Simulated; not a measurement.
Reactions of CH5BFNSi (`C=NB(F)[SiH3]`).

Isolated molecules relaxed with PBE0-D4/def2-TZVP; ΔE leaves out vibrations. CBS: MP2 limit from def2 TZ/QZ plus the TZ coupled-cluster correction, frozen cores. For Br, Ga outer-core shells are correlated without core-valence functions, which leaves a few kJ/mol of doubt a bond. Scalar relativity is left out up to krypton. Each species was taken in one conformer, which may not be the lowest.

Question: Order these by ΔE at CCSD(T)/CBS, lowest first. (Estimate.)
A. `C=NB(F)[SiH3]` + `FC1BO1` → `C=NB(F)F` + `[SiH3]C1BO1`
B. `C=NB(F)[SiH3]` + `CC[SiH2]C` → `CB(F)[SiH3]` + `C=NC[SiH2]C`
C. `C=NB(F)[SiH3]` + `C[SiH](O)[GaH2]` → `O[SiH]([SiH3])[GaH2]` + `C=NB(C)F`
D. `C=NB(F)[SiH3]` + `OC(O)Br` → `OC([SiH3])Br` + `C=NB(O)F`
E. `C=NB(F)[SiH3]` + `[OH][GaH2]` → `[SiH3][O][GaH2]` + `C=NBF`
F. `C=NB(F)[SiH3]` + `CSC=N` → `CSB(F)[SiH3]` + `C=NC=N`
G. `C=NB(F)[SiH3]` + `N#CC=O` → `O=CB(F)[SiH3]` + `C=NC#N`

Answer: A (-2.19 eV), D (-1.79 eV), E (-1.21 eV), C (-0.25 eV), F (+0.16 eV), B (+0.96 eV), G (+1.26 eV).

Largest T1 diagnostic: 0.016, for `C=NC#N`.

Wall times of runs on species here (5 to 14 atoms): PBE0-D4/def2-TZVP relaxation (22 runs), 11 s to 7.2 min each; PBE0-D4/def2-TZVP vibrational analysis (20 runs), 27 s to 4.6 min each. They ran on 2 to 4 threads of various AMD EPYC, Arm Neoverse and Intel Xeon processors (where recorded). Some hosts were shared with other jobs. The program was a development build.
